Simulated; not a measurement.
Initial-state core-level shifts of the nobelium ion No+ when its valence configuration changes from [Rn] 5f14 7s1. All-electron calculation, scalar-relativistic Kohn-Sham, PBE, spin-polarised, spherical densities, finite nucleus; open shells are filled with parallel spins first (spin-orbit coupling, left out, can overturn this in heavy ions); Fermi nuclear charge, rms radius 5.9 fm (estimated from 0.836 A^(1/3) + 0.57 fm). Program: a radial shooting solver on a logarithmic mesh with Libxc functionals. Shifts are changes of the shell-averaged eigenvalues in eV (positive: less bound); the change of the density at the nucleus, which sets a Mossbauer isomer shift, is in e/bohr^3, on a base of 1.637e+07.

valence                1s       4p       4f      6p  density at nucleus
5f13 7s2           -7.074   -7.617   -7.649  -4.606                +712
5f13 6d1 7s1       -5.812   -6.320   -6.353  -3.312                +246
5f14 6d1           +0.657   +0.695   +0.694  +0.742                -381
5f14 7p1           -1.911   -1.884   -1.882  -1.908                -388
5f13 7s1 7p1       -8.830   -9.357   -9.388  -6.311                +278
5f13 7s0.5 7p1.5   -9.730  -10.245  -10.275  -7.184                 +46
5f13.5 7s1.5       -3.447   -3.709   -3.724  -2.288                +333
5f11 6d3 7s1      -17.671  -19.395  -19.518  -8.944                +798
5f13.5 7s1 7p0.5   -4.349   -4.601   -4.615  -3.176                +134

Run times: 10 timed runs behind this needed 0.38 to 0.4 s of wall time each (median 0.39 s), on one thread (processor not recorded).
